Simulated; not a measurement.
## Molecular dynamics of BF2H4NO

input.yaml

```yaml
crystal:
  periodic: [false, false, false]
  atoms:
    - { symbol: B, position_ang: [0.016411, -0.000152, 0.198013] }
    - { symbol: "N", position_ang: [-0.021584, 0.086109, 1.734697] }
    - { symbol: H, position_ang: [-0.735997, -0.440812, 2.203633] }
    - { symbol: H, position_ang: [0.867646, -0.053854, 2.181702] }
    - { symbol: F, position_ang: [1.243669, -0.040816, -0.296019] }
    - { symbol: O, position_ang: [-0.991409, -0.570183, -0.501234] }
    - { symbol: H, position_ang: [-1.860699, -0.262227, -0.30694] }
    - { symbol: F, position_ang: [-0.393311, 1.772573, 0.349776] }
    - { symbol: H, position_ang: [-0.279024, 1.261062, 1.368574] }
basis:
  gaussian: { orbitals: def2-SVP }
hamiltonian:
  xc: hf
md:
  timestep: 0.5
  n_steps: 200
  ensemble: nve
  temperature: 300.0
  initial_velocities: maxwell_boltzmann
  seed: 5638
```

Command:

```bash
$ dft run input.yaml --threads 1 --pin off --max-ram 2048MiB --backend cpu --events-out ev --progress --plain --runs-dir out
```

It starts at the highest image of a converged band. Of that band: Neighbouring images differ by up to 1.9 eV, so the band resolves the path poorly. A vibrational analysis at the climbing image gives one clearly imaginary mode, 1547i cm⁻¹: a first-order saddle point.

Output, in part (one step line in 4, the closing report, with atoms numbered from 0):

```
md step     0: t =     0.00 fs  T =   300.0 K  F+E_penalty+E_count = -9661.53549049 eV  E_kin = 0.271446 eV  conserved = -9661.26404449 eV  (35 SCF iters)
md step     4: t =     2.00 fs  T =   212.8 K  F+E_penalty+E_count = -9661.45533941 eV  E_kin = 0.192559 eV  conserved = -9661.26278067 eV  (37 SCF iters)
md step     8: t =     4.00 fs  T =   142.5 K  F+E_penalty+E_count = -9661.39202586 eV  E_kin = 0.128904 eV  conserved = -9661.26312161 eV  (37 SCF iters)
md step    12: t =     6.00 fs  T =    89.9 K  F+E_penalty+E_count = -9661.34384003 eV  E_kin = 0.081373 eV  conserved = -9661.26246750 eV  (37 SCF iters)
md step    16: t =     8.00 fs  T =   154.8 K  F+E_penalty+E_count = -9661.40334633 eV  E_kin = 0.140069 eV  conserved = -9661.26327704 eV  (38 SCF iters)
md step    20: t =    10.00 fs  T =   219.3 K  F+E_penalty+E_count = -9661.46120840 eV  E_kin = 0.198470 eV  conserved = -9661.26273887 eV  (37 SCF iters)
md step    24: t =    12.00 fs  T =   363.8 K  F+E_penalty+E_count = -9661.59139122 eV  E_kin = 0.329167 eV  conserved = -9661.26222472 eV  (37 SCF iters)
md step    28: t =    14.00 fs  T =   707.8 K  F+E_penalty+E_count = -9661.90497428 eV  E_kin = 0.640464 eV  conserved = -9661.26451036 eV  (36 SCF iters)
md step    32: t =    16.00 fs  T =   857.5 K  F+E_penalty+E_count = -9662.03826149 eV  E_kin = 0.775915 eV  conserved = -9661.26234693 eV  (36 SCF iters)
md step    36: t =    18.00 fs  T =  1324.4 K  F+E_penalty+E_count = -9662.46663987 eV  E_kin = 1.198303 eV  conserved = -9661.26833664 eV  (36 SCF iters)
md step    40: t =    20.00 fs  T =  1386.3 K  F+E_penalty+E_count = -9662.51765616 eV  E_kin = 1.254353 eV  conserved = -9661.26330318 eV  (36 SCF iters)
md step    44: t =    22.00 fs  T =  1564.0 K  F+E_penalty+E_count = -9662.67827486 eV  E_kin = 1.415172 eV  conserved = -9661.26310297 eV  (36 SCF iters)
md step    48: t =    24.00 fs  T =  1953.3 K  F+E_penalty+E_count = -9663.03771001 eV  E_kin = 1.767371 eV  conserved = -9661.27033885 eV  (36 SCF iters)
md step    52: t =    26.00 fs  T =  1541.4 K  F+E_penalty+E_count = -9662.65523916 eV  E_kin = 1.394726 eV  conserved = -9661.26051328 eV  (59 SCF iters)
md step    56: t =    28.00 fs  T =  1512.1 K  F+E_penalty+E_count = -9662.63621077 eV  E_kin = 1.368165 eV  conserved = -9661.26804578 eV  (36 SCF iters)
md step    60: t =    30.00 fs  T =  1210.9 K  F+E_penalty+E_count = -9662.35689285 eV  E_kin = 1.095659 eV  conserved = -9661.26123338 eV  (36 SCF iters)
md step    64: t =    32.00 fs  T =  1679.1 K  F+E_penalty+E_count = -9662.78575330 eV  E_kin = 1.519289 eV  conserved = -9661.26646431 eV  (36 SCF iters)
md step    68: t =    34.00 fs  T =  1724.0 K  F+E_penalty+E_count = -9662.82749360 eV  E_kin = 1.559922 eV  conserved = -9661.26757174 eV  (36 SCF iters)
md step    72: t =    36.00 fs  T =  1522.6 K  F+E_penalty+E_count = -9662.64582742 eV  E_kin = 1.377677 eV  conserved = -9661.26815057 eV  (36 SCF iters)
md step    76: t =    38.00 fs  T =  1208.6 K  F+E_penalty+E_count = -9662.35655449 eV  E_kin = 1.093582 eV  conserved = -9661.26297236 eV  (35 SCF iters)
md step    80: t =    40.00 fs  T =  1160.7 K  F+E_penalty+E_count = -9662.31169748 eV  E_kin = 1.050196 eV  conserved = -9661.26150180 eV  (37 SCF iters)
md step    84: t =    42.00 fs  T =  1708.0 K  F+E_penalty+E_count = -9662.81517651 eV  E_kin = 1.545473 eV  conserved = -9661.26970368 eV  (37 SCF iters)
md step    88: t =    44.00 fs  T =  1704.2 K  F+E_penalty+E_count = -9662.80312819 eV  E_kin = 1.541993 eV  conserved = -9661.26113550 eV  (37 SCF iters)
md step    92: t =    46.00 fs  T =  1929.5 K  F+E_penalty+E_count = -9663.01502681 eV  E_kin = 1.745806 eV  conserved = -9661.26922056 eV  (36 SCF iters)
md step    96: t =    48.00 fs  T =  1319.8 K  F+E_penalty+E_count = -9662.45684700 eV  E_kin = 1.194199 eV  conserved = -9661.26264791 eV  (36 SCF iters)
md step   100: t =    50.00 fs  T =  1067.7 K  F+E_penalty+E_count = -9662.22983611 eV  E_kin = 0.966120 eV  conserved = -9661.26371650 eV  (36 SCF iters)
md step   104: t =    52.00 fs  T =   968.6 K  F+E_penalty+E_count = -9662.14068161 eV  E_kin = 0.876371 eV  conserved = -9661.26431050 eV  (37 SCF iters)
md step   108: t =    54.00 fs  T =  1248.7 K  F+E_penalty+E_count = -9662.39642510 eV  E_kin = 1.129824 eV  conserved = -9661.26660095 eV  (37 SCF iters)
md step   112: t =    56.00 fs  T =  1536.3 K  F+E_penalty+E_count = -9662.65569504 eV  E_kin = 1.390057 eV  conserved = -9661.26563810 eV  (36 SCF iters)
md step   116: t =    58.00 fs  T =  1506.3 K  F+E_penalty+E_count = -9662.62585351 eV  E_kin = 1.362891 eV  conserved = -9661.26296213 eV  (37 SCF iters)
md step   120: t =    60.00 fs  T =  1651.4 K  F+E_penalty+E_count = -9662.76328734 eV  E_kin = 1.494182 eV  conserved = -9661.26910577 eV  (36 SCF iters)
md step   124: t =    62.00 fs  T =  1190.1 K  F+E_penalty+E_count = -9662.33724462 eV  E_kin = 1.076843 eV  conserved = -9661.26040193 eV  (36 SCF iters)
md step   128: t =    64.00 fs  T =  1224.3 K  F+E_penalty+E_count = -9662.37440922 eV  E_kin = 1.107750 eV  conserved = -9661.26665883 eV  (37 SCF iters)
md step   132: t =    66.00 fs  T =  1106.9 K  F+E_penalty+E_count = -9662.26377084 eV  E_kin = 1.001512 eV  conserved = -9661.26225836 eV  (36 SCF iters)
md step   136: t =    68.00 fs  T =  1452.6 K  F+E_penalty+E_count = -9662.58015491 eV  E_kin = 1.314374 eV  conserved = -9661.26578093 eV  (36 SCF iters)
md step   140: t =    70.00 fs  T =  1500.2 K  F+E_penalty+E_count = -9662.62415518 eV  E_kin = 1.357372 eV  conserved = -9661.26678345 eV  (36 SCF iters)
md step   144: t =    72.00 fs  T =  1214.5 K  F+E_penalty+E_count = -9662.36448563 eV  E_kin = 1.098889 eV  conserved = -9661.26559678 eV  (36 SCF iters)
md step   148: t =    74.00 fs  T =  1089.6 K  F+E_penalty+E_count = -9662.24993791 eV  E_kin = 0.985848 eV  conserved = -9661.26408999 eV  (36 SCF iters)
md step   152: t =    76.00 fs  T =  1267.2 K  F+E_penalty+E_count = -9662.40975012 eV  E_kin = 1.146547 eV  conserved = -9661.26320313 eV  (37 SCF iters)
md step   156: t =    78.00 fs  T =  1721.2 K  F+E_penalty+E_count = -9662.82650916 eV  E_kin = 1.557338 eV  conserved = -9661.26917080 eV  (36 SCF iters)
md step   160: t =    80.00 fs  T =  1456.4 K  F+E_penalty+E_count = -9662.58103269 eV  E_kin = 1.317788 eV  conserved = -9661.26324446 eV  (36 SCF iters)
md step   164: t =    82.00 fs  T =  1276.0 K  F+E_penalty+E_count = -9662.42075821 eV  E_kin = 1.154529 eV  conserved = -9661.26622904 eV  (36 SCF iters)
md step   168: t =    84.00 fs  T =   883.2 K  F+E_penalty+E_count = -9662.06188252 eV  E_kin = 0.799092 eV  conserved = -9661.26279064 eV  (38 SCF iters)
md step   172: t =    86.00 fs  T =   828.8 K  F+E_penalty+E_count = -9662.01321215 eV  E_kin = 0.749935 eV  conserved = -9661.26327708 eV  (37 SCF iters)
md step   176: t =    88.00 fs  T =  1012.4 K  F+E_penalty+E_count = -9662.18166904 eV  E_kin = 0.916078 eV  conserved = -9661.26559084 eV  (37 SCF iters)
md step   180: t =    90.00 fs  T =  1154.9 K  F+E_penalty+E_count = -9662.30880940 eV  E_kin = 1.044983 eV  conserved = -9661.26382676 eV  (36 SCF iters)
md step   184: t =    92.00 fs  T =  1460.5 K  F+E_penalty+E_count = -9662.58847667 eV  E_kin = 1.321511 eV  conserved = -9661.26696589 eV  (60 SCF iters)
md step   188: t =    94.00 fs  T =  1369.8 K  F+E_penalty+E_count = -9662.50269318 eV  E_kin = 1.239379 eV  conserved = -9661.26331454 eV  (37 SCF iters)
md step   192: t =    96.00 fs  T =  1402.3 K  F+E_penalty+E_count = -9662.53579138 eV  E_kin = 1.268808 eV  conserved = -9661.26698298 eV  (36 SCF iters)
md step   196: t =    98.00 fs  T =  1124.0 K  F+E_penalty+E_count = -9662.28110729 eV  E_kin = 1.016990 eV  conserved = -9661.26411728 eV  (36 SCF iters)
md step   200: t =   100.00 fs  T =  1154.1 K  F+E_penalty+E_count = -9662.30887117 eV  E_kin = 1.044292 eV  conserved = -9661.26457894 eV  (61 SCF iters)
Total energy: -9662.30887117 eV, -355.0833016674 hartree
Atom 0 at    -0.103409     0.670318    -0.305621 Å, force     1.575296    -9.017788     0.985627 eV/Å
Atom 1 at     0.146210    -0.808063     2.808629 Å, force    -1.636810     3.909643     2.320555 eV/Å
Atom 2 at    -0.337518    -1.556658     2.455139 Å, force    -0.731093    -2.076722    -0.555482 eV/Å
Atom 3 at     1.098561    -0.793712     2.839059 Å, force     2.841133    -0.857207    -0.720710 eV/Å
Atom 4 at     1.167721     0.196438    -0.168126 Å, force    -1.652144     1.456834    -0.098363 eV/Å
Atom 5 at    -1.045419    -0.345932    -0.288813 Å, force     0.407123     1.439921     0.382929 eV/Å
Atom 6 at    -1.962733    -0.090849    -0.255519 Å, force     0.587392     0.028310    -0.153749 eV/Å
Atom 7 at    -0.363633     1.804950    -0.638719 Å, force    -0.901872     5.961299    -1.105468 eV/Å
Atom 8 at    -0.123706    -0.460829     3.734940 Å, force    -0.489024    -0.844291    -1.055337 eV/Å
Dipole moment:    -0.415128     0.067708     0.284034 e Å
```

All steps were run. The conserved energy stayed within 0.79 meV per atom of its start (net change -0.059 meV per atom), so the integration is sound. The kinetic energy rose, since the run started high on the potential surface and went downhill. It ends in pieces (BF2HO + H3N), so much of that is their flight and rotation, not heat. A run of 0.1 ps of so small a system gives no equilibrium averages. The orbitals stay closed-shell, which can raise the energy where a bond breaks towards radicals; this wasn't checked here.

Between its relaxed ends the band would form B1–F8, N2–H9 and break F8–H9. These pairs go: B1–F8 1.83 → 1.21 Å, N2–H9 1.26 → 1.03 Å, F8–H9 1.15 → 4.93 Å. In the last frame they stand as after the step (other bonds may differ from the relaxed reactants and products). Also parted: B1–N2 1.54 → 3.46 Å. It ends as BF2HO + H3N. Pairs count as bonded within 1.25 times the sum of covalent radii (0.12 Å more for H–H).

Last frame:

```xyz
9
Properties=species:S:1:pos:R:3
B -0.103 0.670 -0.306
N 0.146 -0.808 2.809
H -0.338 -1.557 2.455
H 1.099 -0.794 2.839
F 1.168 0.196 -0.168
O -1.045 -0.346 -0.289
H -1.963 -0.091 -0.256
F -0.364 1.805 -0.639
H -0.124 -0.461 3.735
```

Run time: 4.1 min on 1 thread of Arm Neoverse V2 (shared host), peak memory 0.16 GiB.
